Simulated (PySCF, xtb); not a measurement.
C3H8OSi, SMILES C=C[SiH2]OC.

GFN2-xTB run with xtb 6.7.1 at its own geometry gives an orbital gap of 4.61 eV and a dipole moment of 1.11 D.

Geometry: ωB97X-D3(BJ)/def2-SVP. The values are those of a single conformer.

### Question
What does PySCF with PBE/def2-TZVP give? (Estimate from the structure and the level; the computed values follow.)

### Answer
gap 5.10 eV (levels -6.51 and -1.41 eV), dipole 0.30 D.
